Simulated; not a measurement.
```xyz
8

F    -1.975   -0.684   -1.631
Ge   -0.808   -0.864   -0.353
B     1.011   -0.142   -0.472
C     0.664    0.682    0.673
H    -1.702   -1.058    0.886
H     1.714   -0.023   -1.418
H     0.058    0.388    1.532
H     1.038    1.701    0.783
```

Total charge 0; spin multiplicity 1.

(1) List the ωB97M-V/def2-TZVPP orbital energies in eV (the Gaussian-basis code of the program). (Estimate.)

Answers

(1) The program gave: Occupied: -10867.75, -1363.53, -1211.31, -1211.25, -1211.20, -677.03, -281.69, -187.79, -175.35, -124.72, -124.58, -124.43, -37.80, -37.45, -37.35, -37.33, -37.22, -34.72, -22.66, -18.46, -16.22, -15.34, -14.56, -14.42, -13.22, -12.99, -10.82, -9.33. Lowest empty: 0.19, 1.03, 2.12, 2.49, 2.73, 3.33, 4.24, 4.30.

Wall-clock times of runs on this molecule (8 atoms): B97M-V/def2-TZVPP single point, 9.5 s; wB97M-V/def2-TZVPP single point, 12 s. They ran on 2 threads of Arm Neoverse V2. The hosts were shared, and the program was a development build.
